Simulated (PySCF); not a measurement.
This PySCF input asks for the NMR shieldings of `[C@@H]1(CC)C[Se][C@@H]1BF`, C5H10BFSe; the geometry comes from GFN2-xTB.

```python
import basis_set_exchange as bse
import numpy as np
from pyscf import gto, dft
from pyscf.prop import nmr

atoms = """
C    -2.252410   -0.717784    0.274018
C    -0.764290   -0.914284    0.004826
C     0.083985    0.119832    0.736974
C    -0.061679    1.560307    0.240126
Se    1.858407    1.981413    0.530764
C     1.597586   -0.039953    0.559285
B     2.248250   -0.175632   -0.850855
F     3.534491   -0.485284   -0.908629
H    -2.575399    0.264704   -0.062236
H    -2.835354   -1.469354   -0.252257
H    -2.463222   -0.803314    1.337862
H    -0.570793   -0.846198   -1.066902
H    -0.460337   -1.911199    0.332996
H    -0.159226    0.082301    1.803717
H    -0.288811    1.625679   -0.823388
H    -0.730039    2.200516    0.811535
H     2.120166   -0.499684    1.397155
H     1.709915    0.034250   -1.870926
"""
names = dict.fromkeys(["C", "Se", "B", "F", "H"], "pcSseg-1")
basis = {el: gto.basis.parse(bse.get_basis(n, elements=[el], fmt="nwchem")) for el, n in names.items()}
mol = gto.M(atom=atoms, basis=basis, charge=0, verbose=0)
mf = dft.RKS(mol, xc="PBE0")
mf.grids.level = 2
mf.grids.alignment = dft.numint.BLKSIZE   # the property module wants whole blocks of grid points
mf.conv_tol = 1e-9
mf.kernel()

calc = nmr.RKS(mf)   # GIAO
C = mf.mo_coeff
Co = C[:, mf.mo_occ > 0]
resp = mf.gen_response(singlet=True, hermi=2)
def vind(x):   # induced exchange potential for any number of trial vectors
    d = np.einsum("pi,xij,qj->xpq", C, 2 * x.reshape(-1, C.shape[1], Co.shape[1]), Co, optimize=True)
    return np.einsum("xpq,pi,qj->xij", resp(d - d.transpose(0, 2, 1)), C, Co, optimize=True).ravel()
mo1, _ = nmr.rhf.solve_mo1(calc, with_cphf=vind)
sigma = calc.kernel(mo1)
for i, s in enumerate(sigma):   # ppm
    w = np.linalg.eigvalsh((s + s.T) / 2)
    print("%2d %-2s iso %8.1f  s11 %8.1f  s22 %8.1f  s33 %8.1f" % (i, mol.atom_pure_symbol(i), w.mean(), *w))
```

Q: What are the results?

A: 
```
 0 C  iso    174.5  s11    159.9  s22    175.2  s33    188.4
 1 C  iso    152.0  s11    137.9  s22    145.3  s33    172.9
 2 C  iso    141.9  s11    119.2  s22    138.0  s33    168.5
 3 C  iso    153.7  s11    139.2  s22    140.8  s33    181.2
 4 Se iso   1758.9  s11   1043.1  s22   1503.2  s33   2730.3
 5 C  iso    139.3  s11    114.4  s22    127.7  s33    175.9
 6 B  iso     69.1  s11     46.3  s22     68.3  s33     92.7
 7 F  iso    266.0  s11     99.6  s22    208.4  s33    490.0
 8 H  iso     31.0  s11     26.1  s22     30.9  s33     35.9
 9 H  iso     30.7  s11     25.8  s22     27.7  s33     38.6
10 H  iso     31.2  s11     26.5  s22     29.2  s33     37.8
11 H  iso     30.0  s11     24.8  s22     31.5  s33     33.8
12 H  iso     30.5  s11     25.8  s22     29.8  s33     35.9
13 H  iso     28.6  s11     25.3  s22     28.8  s33     31.6
14 H  iso     28.6  s11     24.0  s22     27.8  s33     34.0
15 H  iso     28.9  s11     23.8  s22     27.0  s33     36.0
16 H  iso     28.1  s11     24.9  s22     26.0  s33     33.6
17 H  iso     26.3  s11     24.0  s22     26.4  s33     28.6
```

These numbers come from an equivalent density-fitted implementation of the same equations, which agrees with the script to about 0.01 ppm for H and up to a few tenths of a ppm for heavy atoms, so last digits may differ.

Relativistic effects, spin–orbit coupling among them, are left out; they matter for Se and for the light atoms bonded to it.

Size and cost of the density-fitted run: 210 basis functions, 79 s wall time on 1 thread of an Arm Neoverse N1, shared host; peak memory 1 GiB.
